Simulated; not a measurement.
The numbers below are computed, except where a source is named.
No III, 100 electrons, occupied as [Rn] 5f12 6d1 7s1 (not the ground configuration). Level of theory: scalar-relativistic Kohn-Sham, PBE, spin-unpolarised, spherical densities, finite nucleus; Fermi nuclear charge, rms radius 5.9 fm (estimated from 0.836 A^(1/3) + 0.57 fm) (a radial shooting solver on a logarithmic mesh with Libxc functionals).

Radial electron density D(r) = 4 pi r^2 rho(r):

```
   r/bohr * D(r) (the largest magnitude, 205, reaches the edge; | marks zero)
0.0005792 |    *
0.0007913 |       *
 0.001081 |          *
 0.001477 |               *
 0.002018 |                     *
 0.002757 |                           *
 0.003766 |                                  *
 0.005145 |                                      *
 0.007029 |                                        *
 0.009602 |                                      *
  0.01312 |                                   *
  0.01792 |                                    *
  0.02448 |                                             *
  0.03345 |                                                      *
  0.04569 |                                                   *
  0.06243 |                                           *
  0.08528 |                                                  *
   0.1165 |                                                   *
   0.1592 |                                    *
   0.2175 |                                      *
   0.2971 |                                   *
   0.4091 |                 *
   0.5589 |              *
   0.7635 |           *
    1.043 |     *
    1.425 |  *
    1.947 |*
     2.66 *
    3.634 *
    4.964 *
    6.782 *
```

D(r) has 5 maxima, at r = 0.00681, 0.0362, 0.103, 0.247, 0.554 bohr, and minima at 0.0146, 0.0639, 0.178, 0.504 bohr, inside which lie 1.81, 10.66, 30.19, 63.60 electrons.

The run behind this took 0.25 s of wall time on one thread (processor not recorded).
